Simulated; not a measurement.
Match the barriers

Saddle point of C$_{2}$H$_{6}$ClGa, singlet (C₂H₆ClGa ([CH3][Ga]([CH3])[Cl]) → CH₂ClGa ([CH2][Ga][Cl]) + CH₄; bonds formed: C2–H4; bonds broken: Ga1–C2, C3–H4), PBE0-D4/def2-TZVP structure:

```
10
angstrom
Ga -0.5035 0.5131 -0.9823
C 0.9131 0.4899 0.7815
C -0.8667 -1.2829 -0.5751
H -0.0703 -0.4378 0.5032
Cl -1.2761 2.4997 -1.1962
H 0.8971 0.0583 1.7881
H 1.8997 0.3063 0.3565
H 0.7619 1.5633 0.9272
H 0.0232 -1.8931 -0.7593
H -1.7784 -1.8170 -0.8433
```

Basis: def2-TZVPP, with def2-QZVPP for the basis limit; cores frozen in the correlated methods. Filled d shells of the heavier atoms are correlated. The def2 sets are not built for correlating such inner shells, so the correlated values are less sure here. Extrapolation: Hartree–Fock as exp(−7.88 √X), correlation as X^−2.97. Four methods, as single points on the PBE0-D4 structures, gave these electronic barriers from the start structure: 327.8, 358.9, 368.7, 451.0 kJ/mol.

Problem. The methods were, in alphabetical order, CCSD(T), HF, PBE-D4, PBE0-D4. Which gave which? (Judge from chemistry; the calculation decides.)

Solution. The calculation gives: PBE-D4 327.8; PBE0-D4 358.9; CCSD(T) 368.7; HF 451.0 kJ/mol. For comparison, CCSD(T) at an estimated basis limit (MP2 extrapolated from triple and quadruple zeta, plus CCSD(T) − MP2 in triple zeta) gives 365.3 kJ/mol.

The T1 diagnostic stays at or below 0.015. The restricted Hartree–Fock reference is unstable towards an unrestricted one at one or more of these structures. The start structure is not quite a true minimum (one mode of 32i cm⁻¹).

Labels in which every atom is bracketed show which atoms are joined, not bond orders.

For scale, one of the runs: CCSD(T)/def2-TZVPP, 236 basis functions, launched by `dft run in.yaml --threads 4 --pin off --events-out ev --progress --plain --max-ram 9574MiB`. Hardware: 4 CPU threads of an Arm Neoverse V2, shared host. Wall time 2.4 min; peak host memory 4.2 GiB.
